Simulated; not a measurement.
Coulomb parameter of the 5f shell of the berkelium ion Bk2+ in the model configuration [Rn] 5f7.5 7s1.5, as a second difference U = [E(n + 0.5) + E(n - 0.5) - 2 E(n)] / (0.5)^2 with all orbitals relaxed. "Bare": the charge of the atom changes with n. "Screened": the 7s shell takes up the change at fixed total charge, which measures U(5f,5f) + U(7s,7s) - 2 U(5f,7s). All-electron calculation, Dirac Kohn-Sham, PBE, spin-unpolarised, spherical densities, finite nucleus; open shells are shared between the two j in proportion to 2j + 1; Fermi nuclear charge, rms radius 5.82 fm (estimated from 0.836 A^(1/3) + 0.57 fm). Program: a radial shooting solver on a logarithmic mesh with Libxc functionals.

case,configuration,E - E(n) (eV)
start,[Rn] 5f7.5 7s1.5,0.000
bare +0.5,[Rn] 5f8 7s1.5,-11.233
bare -0.5,[Rn] 5f7 7s1.5,14.829
screened +0.5,[Rn] 5f8 7s1,-3.599
screened -0.5,[Rn] 5f7 7s2,4.703

U(bare) = 14.384 eV, U(screened by 7s) = 4.415 eV.

Timing: 5 timed runs behind this took 0.21 to 0.22 s of wall time each (median 0.22 s), on one thread (processor not recorded).
